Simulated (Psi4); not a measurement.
Someone meant to run MP2/STO-3G in Psi4 on C$_{2}$H$_{6}$NO (SMILES CC([NH3+])=O), charge +1, singlet, geometry from GFN2-xTB.

Here is a job for Psi4.
```
memory 2 GB

molecule mol {
1 1
O     0.419742    1.335988    0.185942
C    -0.054338    0.283115    0.038637
N     1.009591   -0.914244   -0.162186
C    -1.419457   -0.234742    0.003078
H     0.773244   -1.741228    0.398216
H    -2.113387    0.595587   -0.125765
H    -1.572434   -0.966171   -0.787665
H    -1.656404   -0.714842    0.955158
H     1.939820   -0.564677    0.109659
H     1.046856   -1.187111   -1.152123
units bohr
}

set {
  basis sto-3g
  reference rhf
}

energy('mp2')
print_variables()
```

The log (banner, timings and long lists left out):

```
    SCF Algorithm Type (re)set to DF.

   => Loading Basis Set <=

    Name: STO-3G
    Role: ORBITAL
    Keyword: BASIS

         ---------------------------------------------------------
                                   SCF
               by Justin Turney, Rob Parrish, Andy Simmonett
                          and Daniel G. A. Smith
                              RHF Reference
         ---------------------------------------------------------

  ==> Geometry <==

    Molecular point group: c1
    Full point group: C1

    Geometry (in Bohr), charge = 1, multiplicity = 1:

       Center              X                  Y                   Z               Mass
    ------------   -----------------  -----------------  -----------------  -----------------
         O            0.393580122200     1.260494623943     0.176009953652    15.994914619570
         C           -0.080499877800     0.207621623943     0.028704953652    12.000000000000
         N            0.983429122200    -0.989737376057    -0.172118046348    14.003074004430
         C           -1.445618877800    -0.310235376057    -0.006854046348    12.000000000000
         H            0.747082122200    -1.816721376057     0.388283953652     1.007825032230
         H           -2.139548877800     0.520093623943    -0.135697046348     1.007825032230
         H           -1.598595877800    -1.041664376057    -0.797597046348     1.007825032230
         H           -1.682565877800    -0.790335376057     0.945225953652     1.007825032230
         H            1.913658122200    -0.640170376057     0.099726953652     1.007825032230
         H            1.020694122200    -1.262604376057    -1.162055046348     1.007825032230

  Running in c1 symmetry.

  Rotational constants: A =      1.17614  B =      0.99606  C =      0.56944 [cm^-1]
  Rotational constants: A =  35259.74650  B =  29861.02078  C =  17071.37876 [MHz]
  Nuclear repulsion =  241.939614893596882

  Charge       = 1
  Multiplicity = 1
  Electrons    = 32
  Nalpha       = 16
  Nbeta        = 16

  ==> Algorithm <==

  SCF Algorithm Type is DF.
  DIIS enabled.
  MOM disabled.
  Fractional occupation disabled.
  Guess Type is SAD.
  Energy threshold   = 1.00e-08
  Density threshold  = 1.00e-08
  Integral threshold = 1.00e-12

  ==> Primary Basis <==

  Basis Set: STO-3G
    Blend: STO-3G
    Number of shells: 18
    Number of basis functions: 26
    Number of Cartesian functions: 26
    Spherical Harmonics?: true
    Max angular momentum: 1

[...]
  @DF-RHF Final Energy:  -194.52684571006705
    Total Energy =                       -194.5268457100670503
[...]

  //>>>>>>>>>>>>>>>>>>>>>>>>>>>>>>>>>>>//
  //               DFMP2               //
  //<<<<<<<<<<<<<<<<<<<<<<<<<<<<<<<<<<<//

   => Loading Basis Set <=

    Name: (STO-3G AUX)
    Role: RIFIT
    Keyword: DF_BASIS_MP2

	 --------------------------------------------------------
	                          DF-MP2
	      2nd-Order Density-Fitted Moller-Plesset Theory

	        Rob Parrish, Justin Turney, Andy Simmonett,
	           Ed Hohenstein, and C. David Sherrill
	 --------------------------------------------------------

   => Auxiliary Basis Set <=

  Basis Set: (STO-3G AUX)
    Blend: DEF2-SVP-RI
    Number of shells: 100
    Number of basis functions: 276
    Number of Cartesian functions: 310
    Spherical Harmonics?: true
    Max angular momentum: 3

	 --------------------------------------------------------
	                 NBF =    26, NAUX =   276
	 --------------------------------------------------------
	   CLASS    FOCC     OCC    AOCC    AVIR     VIR    FVIR
	   PAIRS       0      16      16      10      10       0
	 --------------------------------------------------------

	-----------------------------------------------------------
	 ==================> DF-MP2 Energies <====================
	-----------------------------------------------------------
	 Reference Energy          =    -194.5268457100670503 [Eh]
	 Singles Energy            =      -0.0000000000000000 [Eh]
	 Same-Spin Energy          =      -0.0167828909089724 [Eh]
	 Opposite-Spin Energy      =      -0.0739903443017246 [Eh]
	 Correlation Energy        =      -0.0907732352106970 [Eh]
	 Total Energy              =    -194.6176189452777407 [Eh]
	-----------------------------------------------------------
	 ================> DF-SCS-MP2 Energies <==================
	-----------------------------------------------------------
	 SCS Same-Spin Scale       =       0.3333333333333333 [-]
	 SCS Opposite-Spin Scale   =       1.2000000000000000 [-]
	 SCS Same-Spin Energy      =      -0.0055942969696575 [Eh]
	 SCS Opposite-Spin Energy  =      -0.0887884131620695 [Eh]
	 SCS Correlation Energy    =      -0.0943827101317270 [Eh]
	 SCS Total Energy          =    -194.6212284201987757 [Eh]
	-----------------------------------------------------------

  Variable Map:
  ----------------------------------------------------------------------------
[...]
  Array Variable Map:
  ----------------------------------------------------------------------------
[...]
[...]
```

Find the mistake and give the fix.

Units bohr was typed over coordinates in ångström. The run ends without an error, but with the wrong result: -194.61762 Eh against -205.92015 Eh for the correct input (11.30 Eh). Signs: nuclear repulsion 241.94 Eh in place of 128.03 Eh; MP2 correlation energy -0.0908 Eh in place of -0.2335 Eh. Mend: drop the line.
```diff
-units bohr
 }
```
